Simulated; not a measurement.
Results of a calculation; reference values are marked as such.
The mean radii <r> (bohr) of the occupied orbitals of an atom or ion are listed with their occupations. Level of theory: Dirac Kohn-Sham, revPBE, spin-unpolarised, spherical densities, point nucleus (a radial shooting solver on a logarithmic mesh with Libxc functionals).

| orbital | occ. | <r> |
|---|---|---|
| 1s1/2 | 2 | 0.01138 |
| 2s1/2 | 2 | 0.04672 |
| 2p1/2 | 2 | 0.03715 |
| 2p3/2 | 4 | 0.04890 |
| 3s1/2 | 2 | 0.1196 |
| 3p1/2 | 2 | 0.1112 |
| 3p3/2 | 4 | 0.1302 |
| 3d3/2 | 4 | 0.1109 |
| 3d5/2 | 3 | 0.1163 |

Name the element and its charge. Open shells, if any, fill j = l - 1/2 first.

Answer. Z = 103, lawrencium, charge +78: Lr78+ in [Ar] 3d7. The 1s radius gives Z: for a bare nucleus <r> = (2 gamma + 1)/(2Z) with gamma = sqrt(1 - (Z/c)^2), 0.01126 bohr for Z = 103, and screening makes it slightly larger (0.01138 here). The occupations add up to 25, and the charge is Z minus that.

The run behind this took 0.07 s of wall time on one thread of Arm Neoverse V2. The host was shared, so the time is rough.
